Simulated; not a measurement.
Charge is removed step by step from the 3p3/2 level of the protactinium ion Pa+, starting from [Ne] 3s2 3p(1/2: 2, 3/2: 4) 3d10 4s2 4p6 4d10 4f14 5s2 5p6 5d10 5f2 6s2 6p6 7s2. All-electron calculation, Dirac Kohn-Sham, PBE, spin-unpolarised, spherical densities, finite nucleus; open shells fill j = l - 1/2 first; Fermi nuclear charge, rms radius 5.6995 fm. Program: a radial shooting solver on a logarithmic mesh with Libxc functionals.

[
 {"removed (e)": "0", "E - E(0) (eV)": "0.000", "eigenvalue (eV)": "-4102.7", "E minus straight line (eV)": "0.000"},
 {"removed (e)": "0.1", "E - E(0) (eV)": "410.68", "eigenvalue (eV)": "-4110.8", "E minus straight line (eV)": "-3.685"},
 {"removed (e)": "0.2", "E - E(0) (eV)": "822.16", "eigenvalue (eV)": "-4118.9", "E minus straight line (eV)": "-6.559"},
 {"removed (e)": "0.3", "E - E(0) (eV)": "1234.5", "eigenvalue (eV)": "-4127.1", "E minus straight line (eV)": "-8.619"},
 {"removed (e)": "0.4", "E - E(0) (eV)": "1647.6", "eigenvalue (eV)": "-4135.3", "E minus straight line (eV)": "-9.863"},
 {"removed (e)": "0.5", "E - E(0) (eV)": "2061.5", "eigenvalue (eV)": "-4143.5", "E minus straight line (eV)": "-10.286"},
 {"removed (e)": "0.6", "E - E(0) (eV)": "2476.3", "eigenvalue (eV)": "-4151.7", "E minus straight line (eV)": "-9.886"},
 {"removed (e)": "0.7", "E - E(0) (eV)": "2891.9", "eigenvalue (eV)": "-4160.0", "E minus straight line (eV)": "-8.661"},
 {"removed (e)": "0.8", "E - E(0) (eV)": "3308.3", "eigenvalue (eV)": "-4168.3", "E minus straight line (eV)": "-6.606"},
 {"removed (e)": "0.9", "E - E(0) (eV)": "3725.5", "eigenvalue (eV)": "-4176.6", "E minus straight line (eV)": "-3.720"},
 {"removed (e)": "1", "E - E(0) (eV)": "4143.6", "eigenvalue (eV)": "-4185.0", "E minus straight line (eV)": "0.000"}
]

Removing the whole electron costs 4143.6 eV by Delta-SCF, against 4102.7 eV from minus the eigenvalue at the starting occupation. Slater's transition state (half an electron removed) gives 4143.5 eV. Integrating minus the eigenvalue over the occupation (Janak's theorem) gives 4143.6 eV. The mean slope of the eigenvalue, de/dn, is 82.3 eV per electron.

Run times: 11 timed runs behind this took 0.25 to 0.26 s of wall time each (median 0.26 s), on one thread (processor not recorded).
